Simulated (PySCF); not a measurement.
Cl3NbO, charge -1, doublet, at a GFN2-xTB geometry (such geometries of metal compounds can be far from the true shape) (the multiplicity is a formal guess) (all electrons, no relativity); MN15/3-21G (PySCF).

This input is right and runs as meant.

Input for PySCF:
```python
from pyscf import gto, scf, dft

mol = gto.M(
    atom='''
Nb    0.26374544   -0.31008028   -0.17162870
O     1.77939030   -0.64239807   -0.83029859
Cl    0.65892793    1.21837753    1.63717132
Cl   -0.76825073    1.60379965   -1.16911086
Cl   -1.36412926   -1.77203155    0.33659633
''',
    basis='3-21g',
    charge=-1,
    spin=1,
    verbose=4,
)

mf = dft.UKS(mol)
mf.xc = 'mn15'
mf.kernel()
```

It converges to -5185.94986 Eh.

Edit:
```diff
     spin=1,
+    max_memory=4,
 )
```

### Question
What does the program do after this edit?

### Answer
max_memory was typed in GB, but PySCF reads MB. The program accepts it and gives the same energy as the correct input, -5185.94986 Eh, so here the slip does no harm.

Edit:
```diff
-Cl   -1.36412926   -1.77203155    0.33659633
+Cl   -1,36412926   -1.77203155    0.33659633
 ''',
```

### Question
Predict the outcome of the edited job.

### Answer
A coordinate of atom 5 has a decimal comma. The run doesn't converge: `SCF not converged.`.

Edit:
```diff
     spin=1,
+    unit='Bohr',
 )
```

### Question
Predict the outcome of the edited job.

### Answer
unit='Bohr' was typed over coordinates in ångström. The run ends without an error, but with the wrong result: -5175.85873 Eh against -5185.94986 Eh for the correct input (10.09 Eh). Signs: nuclear repulsion 1449.81 Eh in place of 767.21 Eh.
